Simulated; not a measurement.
A set of 12 reactions (redistribution), with CCSD(T)/CBS values in kJ/mol:

```json
{"reaction": "`[F][SbH][SbH2]` + `NBS` → `N[BH][SbH2]` + `[F][SbH][SH]`", "ΔE": "67.9"}
{"reaction": "`C[O][GeH]` + `[F][SnH]([F])[F]` → `C[O][Ge][F]` + `[F][SnH2][F]`", "ΔE": "-91.5"}
{"reaction": "`[NH2][Al]([OH])[SiH3]` + `CO[SiH3]` → `[NH2][AlH][SiH3]` + `OCO[SiH3]`", "ΔE": "194.6"}
{"reaction": "`[NH2][GaH][SiH2][SiH3]` + `O[SiH2]PO` → `OP[SiH2][SiH3]` + `[NH2][GaH][SiH2]O`", "ΔE": "20.4"}
{"reaction": "`[CH3][Al]([F])[SiH2]F` + `OC#[C][GeH3]` → `F[SiH2]C#[C][GeH3]` + `[CH3][Al]([OH])[F]`", "ΔE": "-292.7"}
{"reaction": "`FB(F)[SeH]` + `C[O][Ga]([OH])[OH]` → `[OH][Ga]([OH])[SeH]` + `COB(F)F`", "ΔE": "-130.8"}
{"reaction": "`[NH2][SnH2][NH2]` + `B[SiH2]B` → `[BH2][SnH2][NH2]` + `B[SiH2]N`", "ΔE": "-40.6"}
{"reaction": "`C=C[SiH2][AsH2]` + `O=C([SiH3])[SiH](F)F` → `O=C([SiH3])[AsH2]` + `C=C[SiH2][SiH](F)F`", "ΔE": "34.9"}
{"reaction": "`BC([SiH3])BCl` + `CO[SiH2]S` → `BO[SiH2]S` + `CC([SiH3])BCl`", "ΔE": "-149.7"}
{"reaction": "`ClBCl` + `[Cl][SnH]([Cl])[SeH]` → `ClB(Cl)[SeH]` + `[Cl][SnH2][Cl]`", "ΔE": "21.7"}
{"reaction": "`[CH3][Y]([CH3])[CH3]` + `N#[C][SnH2][F]` → `[CH3][Y]([CH3])[F]` + `[CH3][SnH2][C]#N`", "ΔE": "-204.9"}
{"reaction": "`OC1([SiH2]F)BC1` + `BO` → `B[SiH2]F` + `OC1(O)BC1`", "ΔE": "233.0"}
```

Gas-phase electronic energies from the program, PBE0-D4/def2-TZVP geometries. CCSD(T)/CBS adds triple-zeta CCSD(T) − MP2 to the extrapolated MP2 energy (def2 sets, frozen cores). This one scheme is used for every species. Functionals use def2-TZVPP. B3LYP here is the variant with VWN-RPA as its local correlation; programs differ in this. Elements past krypton have def2 core potentials. For As, Ga, Ge, Sb, Se, Sn, Y outer-core shells are correlated without core-valence functions, which leaves a few kJ/mol of doubt a bond. Scalar relativity is left out up to krypton. Each species was taken in one conformer, which may not be the lowest.

Question: Give the mean, mean absolute and largest difference (level minus CCSD(T)/CBS, kJ/mol) for: PBE-D4, r2SCAN-D4, PBE0-D4, ωB97X-V, PBE0, B3LYP, HF/def2-TZVPP, MP2/def2-TZVPP, SCS-MP2/def2-TZVPP, CCSD/def2-TZVPP, HF/def2-QZVPP, HF/CBS(def2), MP2/CBS(def2), CCSD/CBS(def2). (An estimate is asked.)

Answer: the program gave:
```csv
level,mean,mean absolute,largest
PBE-D4,2.2,11.3,46.9
r2SCAN-D4,0.8,6.4,17.6
PBE0-D4,0.9,8.5,38.5
ωB97X-V,-0.7,5.4,23.2
PBE0,0.6,9.1,39.4
B3LYP,-0.6,5.7,19.3
HF/def2-TZVPP,-3.5,8.3,-18.2
MP2/def2-TZVPP,-1.1,5.8,-13.8
SCS-MP2/def2-TZVPP,-1.5,3.6,-10.3
CCSD/def2-TZVPP,-1.7,2.5,-5.9
HF/def2-QZVPP,-3.1,7.9,-17.4
HF/CBS(def2),-3.0,7.9,-17.3
MP2/CBS(def2),0.0,5.7,-17.0
CCSD/CBS(def2),-0.6,1.6,-3.8
```

The largest T1 diagnostic in the set is 0.016, for `C[O][GeH]` (customary mark 0.02).

CCSD(T)/CBS is a level of theory with its own doubt, and the functionals carry their triple-zeta basis error, so these figures describe this set and don't rank the functionals.

Wall-clock times of runs on species here (4 to 13 atoms): PBE-D4/def2-TZVPP single point (48 runs), 0.6 to 5.5 s each on 2 to 4 threads, plus one NVIDIA H100 GPU for one of the runs; r2SCAN-D4/def2-TZVPP single point (48 runs), 0.95 to 9.5 s each on 2 to 4 threads, plus one NVIDIA H100 GPU for one of the runs; wB97X-V/def2-TZVPP single point (48 runs), 1.6 to 18 s each on 2 to 4 threads, plus one NVIDIA H100 GPU for one of the runs; MP2/def2-QZVPP single point (44 runs), 3.2 to 41 s each on 2 to 4 threads, plus one NVIDIA H100 GPU for 4 of the runs; PBE0-D4/def2-TZVP relaxation (48 runs), 3.9 to 93 s each on 2 to 4 threads, plus one NVIDIA H100 GPU for 4 of the runs; PBE0-D4/def2-TZVP vibrational analysis (36 runs), 9.5 s to 9 min each on 2 to 4 threads, plus one NVIDIA H100 GPU for 2 of the runs. They ran on various AMD EPYC, Arm Neoverse and Intel Xeon processors (where recorded). Some hosts and some GPUs were shared, and the program was a development build.
